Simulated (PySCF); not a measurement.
C3H9SSi, doublet, geometry from GFN2-xTB; PySCF with CAMB3LYP/6-31G.

Starting point, a job that works:

PySCF was given this input:
```python
from pyscf import gto, scf, dft

mol = gto.Mole()
mol.atom = '''
    C    -0.65581910    1.47443797   -1.21466416
    Si   -0.06314066   -0.07709093   -0.27769055
    C     1.51624336   -0.77988421   -1.08271036
    C    -1.43721760   -1.39878350   -0.23934351
    S     0.39453478    0.48170308    1.73515090
    H    -0.89939338    1.23332074   -2.24460081
    H    -1.54195054    1.89709658   -0.75084446
    H     0.11073349    2.24341738   -1.22277179
    H     1.87634128   -1.65065181   -0.54318165
    H     1.32639151   -1.07675845   -2.10938335
    H     2.31359264   -0.04286782   -1.08894708
    H    -1.70011851   -1.71096520   -1.24515718
    H    -2.33442814   -1.01686300    0.23830482
    H    -1.11899547   -2.27832619    0.31214292
'''
mol.basis = '6-31g'
mol.spin = 1
mol.verbose = 4
mol.build()

mf = dft.UKS(mol)
mf.xc = 'camb3lyp'
mf.kernel()
```

It converges to -807.26260 Eh.

Edit:
```diff
 mol.spin = 1
+mol.max_memory = 4
 mol.build()
```

**Question.** Predict the outcome of the edited job.

**Answer.** max_memory was typed in GB, but PySCF reads MB. The program accepts it and gives the same energy as the correct input, -807.26260 Eh, so here the slip does no harm.

Edit:
```diff
 mf = dft.UKS(mol)
-mf.xc = 'camb3lyp'
+mf.functional = 'camb3lyp'
 mf.kernel()
```

**Question.** What does the program do after this edit?

**Answer.** The functional was set on a name that is no attribute, so the default LDA ran. The run doesn't converge: `SCF not converged.`.

Edit:
```diff
 mf.xc = 'camb3lyp'
+mf.max_cycle = 4
 mf.kernel()
```

**Question.** What does the program do after this edit?

**Answer.** max_cycle is too small for the SCF. The run doesn't converge: `SCF not converged.`.

Edit:
```diff
 mf = dft.UKS(mol)
-mf.xc = 'camb3lyp'
+mf.xc = 'camb33lyp'
 mf.kernel()
```

**Question.** Predict the outcome of the edited job.

**Answer.** The functional is misspelt as camb33lyp. The program stops before any SCF cycle: `KeyError: "LibXCFunctional: name 'CAMB33LYP' not found."`.
